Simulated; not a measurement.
One change: `OB(Cl)C[SiH3]` becomes `OB(Cl)CF`.

PBE0-D4/def2-TZVP geometries, multiplicity 1. Each molecule was computed in one conformer, which needn't be the lowest.

```
                                        property  `OB(Cl)C[SiH3]`
size of the dipole moment (B3LYP/def2-TZVPP) / D             0.81
           HOMO–LUMO gap (B3LYP/def2-TZVPP) / eV             8.30
            HOMO–LUMO gap (PBE0/def2-TZVPP) / eV             8.75
  zero-point energy (PBE0-D4/def2-TZVP) / kJ/mol            191.6
             HOMO energy (B3LYP/def2-TZVPP) / eV            -8.63
         HOMO–LUMO gap (ωB97M-V/def2-TZVPP) / eV            12.99
```

Task: What does the change do to each property? (Estimate.)

Result: The calculation gave: 
```
                                        property  `OB(Cl)CF`  shift
size of the dipole moment (B3LYP/def2-TZVPP) / D        3.42   2.61
           HOMO–LUMO gap (B3LYP/def2-TZVPP) / eV        8.16  -0.14
            HOMO–LUMO gap (PBE0/def2-TZVPP) / eV        8.63  -0.12
  zero-point energy (PBE0-D4/def2-TZVP) / kJ/mol       132.3  -59.3
             HOMO energy (B3LYP/def2-TZVPP) / eV       -8.61   0.02
         HOMO–LUMO gap (ωB97M-V/def2-TZVPP) / eV       12.73  -0.26
```

The zero-point energy changes by -59.3 kJ/mol with -9 modes. Dipoles are sizes alone; their direction can turn.

B3LYP here is the variant with VWN-RPA as its local correlation; programs differ in this.

Positive LUMOs are unbound, so they and the gaps depend on the basis.

Wall times of runs on species here (8 to 11 atoms): PBE0-D4/def2-TZVPP single point (2 runs), 3 to 3.2 s each; B97M-V/def2-TZVPP single point (2 runs), 9 to 10 s each; wB97M-V/def2-TZVPP single point (2 runs), 12 s each; PBE0-D4/def2-TZVP relaxation (2 runs), 27 to 34 s each; PBE0-D4/def2-TZVP vibrational analysis (2 runs), 2 to 2.5 min each. They ran on 2 to 4 threads of Arm Neoverse V1 or Arm Neoverse V2 (where recorded). Some hosts were shared with other jobs. The program was a development build.
